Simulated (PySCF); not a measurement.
A series of derivatives of C1CC[SiH2]C1

Parent skeleton `[CH2:1]1[CH2:2][CH2:3][SiH2:4][CH2:5]1`; one hydrogen on atom 4 is replaced by X. Hydrogens on one atom are averaged.

Level of theory: shieldings: GIAO PBE0/pcSseg-1, PBE0-D3(BJ)/def2-SVP geometry, in PySCF (relativity neglected, one computed conformer, gas phase, fast rotation and ring inversion assumed for equivalent nuclei).

Referencing at the same level of theory: 13C (σref 184.41) and 29Si (σref 351.99) and 1H (σref 31.27) vs TMS.

Parent (X = H): C1/C2 30.6, C3/C5 8.7, Si4 -26.5, H(C1)/H(C2) 1.52, H(C3)/H(C5) 0.77, H(Si4) 4.12 ppm. Effects are Δδ = δ(X) − δ(H), positive for deshielding.

Problem. Order these by the shift of Si4, most shielded first.
A. X = vinyl
B. X = OCH3
C. X = 2-thienyl
D. X = BF2
E. X = OSiH3
F. X = COOH

Solution. D (-14.2 ppm), A (+14.4 ppm), F (+16.9 ppm), C (+20.1 ppm), E (+49.1 ppm), B (+54.5 ppm).

Run times: 7 timed runs behind this (PBE0/pcSseg-1 NMR shielding; inputs of 15 to 22 atoms) took 17 to 72 s of wall time each (median 33 s), on one thread of various Arm Neoverse processors. The hosts were shared with other jobs, which can slow a run.
